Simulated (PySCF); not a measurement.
## NMR problem set

- geometry: GFN2-xTB
- shielding tensors at PBE0/pcSseg-1 (GIAO)
- program: PySCF 2.14.0 with density-fitted response routines
- in vacuum, equivalent nuclei averaged, relativity neglected, one computed conformer

References, each an isolated molecule treated in the same way: $^{1}$H, $^{13}$C against TMS. Splittings of carbon signals by F and P are missing where no couplings were computed. Where no couplings were computed, multiplicities follow the n + 1 count of equivalent neighbours, and m marks all less simple cases (inequivalent or close neighbours, rings, F or P nearby). Shifts are as computed. Against solution values, carbons near 30 ppm lie about +3 ppm off and those near 130 ppm about +5 ppm. Of 1309 compounds with measured shifts, 239 miss one by over three times the rms of a fit or turn the order of signals round; such compounds aren't used in these exercises.

Task: C$_{5}$H$_{7}$ClO$_{2}$Si. $^{1}$H NMR (500 MHz, computed): δ 5.14 (t, 2H), 3.94 (s, 3H), 2.10 (t, 2H). $^{13}$C{$^{1}$H} NMR (computed): δ 160.3 (C), 92.2 (C), 80.6 (C), 52.5 (CH3), 10.0 (CH2). Give a structure.

Result: SMILES COC(=O)C#CC[SiH2]Cl. The formula gives 3 degrees of unsaturation (no ring in the answer). 5 carbon signals for 5 carbons: no two carbons are equivalent. Carbon types of the structure: 3 × C, 1 × CH2, 1 × CH3, leaving 2 H on heteroatoms. δC 160.3: ester carbonyl carbon; it is a carbonyl in resonance with an O or N lone pair, the region of acids, esters and amides. δC 92.2, 80.6: alkyne carbon; the triple bond shields along its axis, which puts it between sp3 and sp2 carbons. δC 52.5: methyl carbon bonded to O; pulled downfield by the heteroatom. δC 10.0: propargylic sp3 CH2 bonded to Si; an electropositive neighbour leaves it electron-rich and shielded.

This is the structure that produced the data.

Task: C$_{5}$H$_{7}$ClO$_{2}$Si. $^{1}$H NMR (500 MHz, computed): δ 6.66 (d, 1H), 5.21 (m, 1H), 5.05 (m, 1H), 4.81 (m, 1H), 4.79 (m, 1H), 3.18 (m, 1H), 2.99 (m, 1H). $^{13}$C{$^{1}$H} NMR (computed): δ 207.8 (C), 149.8 (CH), 99.5 (CH), 83.6 (CH), 39.3 (CH2). Identify the compound.

Result: SMILES [SiH2]([C@@H]1C(=O)CC=CO1)Cl. Rings plus π bonds: 3 (1 ring in the answer). 5 carbon signals for 5 carbons: no two carbons are equivalent. Carbon types of the structure: 1 × C, 3 × CH, 1 × CH2, leaving 2 H on heteroatoms. δC 207.8: ketone carbonyl carbon; the double bond to the heteroatom, with no lone-pair donor beside it, deshields it most. δC 149.8: alkene carbon bearing oxygen; an sp2 carbon further deshielded by the attached heteroatom. δC 99.5: β carbon of an enol-ether or enamine type C=C; the O or N lone pair pushes π density onto this β carbon and shields it. δC 83.6: sp3 CH bonded to O and Si, α to a carbonyl; the inductive effect lowers its shielding.

This is the structure that produced the data.

Task: C$_{5}$H$_{9}$FOSi. $^{1}$H NMR (300 MHz, computed): δ 6.37 (m, 1H), 6.07 (br s, 1H), 5.78 (br s, 1H), 5.16 (m, 1H), 4.75 (m, 1H), 4.35 (m, 1H), 4.25 (m, 1H), 1.34 (m, 1H), 1.18 (m, 1H). $^{13}$C{$^{1}$H} NMR (computed): δ 148.5 (C), 133.7 (CH2), 112.1 (CH), 71.8 (CH2), 19.0 (CH2). Identify the compound.

Result: `C=C1CO[C@@H](F)C[SiH2]1`. The formula gives 2 degrees of unsaturation (1 ring in the answer). 5 carbon signals for 5 carbons: no two carbons are equivalent. Carbon types of the structure: 1 × C, 1 × CH, 3 × CH2, leaving 2 H on heteroatoms. δC 148.5: fully substituted alkene carbon; the olefinic region. δC 133.7: terminal =CH2 carbon; as expected for a trigonal carbon in a double bond. δC 112.1: sp3 CH bonded to F and O; 2 electronegative neighbours deshield it. δC 71.8: allylic sp3 CH2 bonded to O; the inductive effect lowers its shielding.

This is the structure that produced the data.

Run times: 3 timed runs behind this (PBE0/pcSseg-1 NMR shielding; inputs of 16 to 17 atoms) needed 56 to 69 s of wall time each, on one thread of Arm Neoverse N1. The hosts were shared with other jobs.
